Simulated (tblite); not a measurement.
Species: C3H7N3OSi2.
Z-matrix (Å and degrees, GFN2-xTB geometry), rows numbered from 1:
```
Si
O   1  1.6614
C   2  1.3168  1  122.65
N   3  1.3196  2  119.04  1    -0.06
N   4  1.3105  3  118.82  2   179.95
C   5  1.3105  4  118.79  3     0.04
N   6  1.3353  5  126.08  4    -0.05
C   7  1.3167  6  116.42  5     0.04
Si  8  1.8896  3  119.36  2    -0.00
H   1  1.4574  2  109.10  3   -61.56
H   1  1.4574  2   96.73  3   179.98
H   1  1.4574  2  109.15  3    61.50
H   6  1.0806  5  116.85  4   179.94
H   9  1.4626  8  107.09  3   -59.68
H   9  1.4581  8  107.04  3   179.83
H   9  1.4626  8  107.07  3    59.34
```

All values are computed: GFN2-xTB (tblite) harmonic vibrations without scaling, gas phase. Against measured fundamentals such values can be off by several per cent, at times by over 20. Modes of hydrogen on silicon can be 10 to 20 % off. One conformer, not necessarily the lowest.

Harmonic wavenumbers (cm⁻¹): 74.1, 74.5, 78.3, 100.2, 126.9, 144.3, 223.5, 356.9, 369.0, 400.1, 486.7, 545.7, 556.4, 580.2, 608.4, 641.8, 702.0, 745.4, 758.6, 760.8, 761.6, 764.0, 776.4, 780.9, 805.1, 878.3, 939.5, 1109.8, 1169.4, 1199.2, 1230.1, 1370.1, 1403.0, 1491.5, 1533.1, 2279.5, 2280.7, 2304.9, 2314.8, 2320.2, 2324.3, 3077.9.

A = 1532, B = 1070, C = 639.3 MHz; mass 157.013 u (most abundant isotopes); point group Cs, symmetry number 1.

Zero-point energy?

Half the sum of the wavenumbers: 20724 cm⁻¹ = 59.25 kcal/mol.

What is S at 500 K and 1 bar for an ideal gas of classical rigid rotors and harmonic oscillators?

Translation 43.66, rotation 31.65, vibration 53.48: S = 128.8 cal/(mol K).

And Cp and H(500 K) − H(0)?

Cp = 57.40 cal/(mol K), of which vibrations give 49.45 (their classical limit is 42 R = 83.5); H(500 K) − H(0) = 17.52 kcal/mol without the zero-point energy, 13.54 from vibrations.

Blend soft modes into free rotors: weight 1/[1 + (100 cm⁻¹/ν̃)⁴] for the oscillator and the rest for a rotor with moment μB/(μ + B), μ = h/(8π²ν), B = 10⁻⁴⁴ kg m². What vibrational entropy results?

49.44 cal/(mol K) in place of 53.48, which changes −T·S at 500 K by +2.02 kcal/mol.

How do the functions run with temperature in this model?

| T (K) | S (cal/(mol K)) | Cp (cal/(mol K)) | H − H(0) (kcal/mol) | G − H(0) (kcal/mol) | ln q(vib) |
| --- | --- | --- | --- | --- | --- |
| 100 | 72.2 | 19.9 | 1.39 | -5.83 | 1.87 |
| 200 | 89.1 | 30.5 | 3.89 | -13.92 | 4.81 |
| 300 | 103.5 | 41.5 | 7.50 | -23.57 | 7.68 |
| 800 | 159.0 | 70.8 | 36.96 | -90.24 | 20.99 |
| 1000 | 175.4 | 76.1 | 51.68 | -123.72 | 25.59 |

q(vib) and H(0) count from the zero-point level.

What must be added to the electronic energy to get the Gibbs energy at 500 K and 1 bar?

ZPE + [H(500 K) − H(0)] − T·S = 59.25 + 17.52 − 64.39 = 12.38 kcal/mol.

Which modes carry the vibrational entropy at 500 K?

74.1 cm⁻¹: 5.06; 74.5 cm⁻¹: 5.05; 78.3 cm⁻¹: 4.95; 100.2 cm⁻¹: 4.47; 126.9 cm⁻¹: 4.00; 144.3 cm⁻¹: 3.75 cal/(mol K); the other 36 give 26.20 together.

Hindered rotation and anharmonicity are outside this model. Other conformers, if any are populated, would add a mixing term that is left out.

Hardware: Arm Neoverse N1, one thread (shared host). Cost: 1.1 s. This covers the Hessian and the dipole derivatives.
